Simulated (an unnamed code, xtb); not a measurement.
One start relaxed at several levels (xtb for GFN2-xTB, else the unnamed code in def2-TZVP; the unnamed code runs restricted): TiF4, start shape: square planar.

```xyz
5

Ti     0.0000     0.0000     0.0000
F     -0.1127     1.5710    -1.4420
F     -2.0278     0.3679     0.5593
F      0.1127    -1.5710     1.4420
F      2.0278    -0.3679    -0.5593
```
Charge 0, spin multiplicity 1.

The start has about D4h symmetry, which a relaxation tends to keep; saddle points are then followed down their imaginary modes, and whether a run stops on one can hang on numerical noise. Bonds are judged by distance (1.2 times the sum of covalent radii, 1.32 for bridging hydrogen, 1.5 where pieces are held stiffly; atoms across a flat four-ring of two O, N, S or halogen bridges, and doubly bridged s-block atoms, are not joined).

| level | first stationary point | lowering from it (kcal/mol) | final structure | point group | F–Ti bonds (Å) | lowest mode (cm⁻¹) | rough cost (core-s, shared machine) |
|---|---|---|---|---|---|---|---|
| GFN2-xTB | first-order saddle, 195i cm⁻¹ | 50.1 | same bonds, tetrahedral | Td | 1.692 | 195 | - |
| PBE | first-order saddle, 201i cm⁻¹ | 54.5 | same bonds, tetrahedral | Td | 1.760 | 186 | 100 |
| PBE0 | ___ | ___ | same bonds, tetrahedral | Td | ___ | ___ | 200 |

**Question.** Estimate the withheld PBE0 entries.

**Answer.** 
- PBE0, first stationary point: first-order saddle, 207i cm⁻¹
- PBE0, lowering from it (kcal/mol): 56.5
- PBE0, F–Ti bonds (Å): 1.740
- PBE0, lowest mode (cm⁻¹): 192
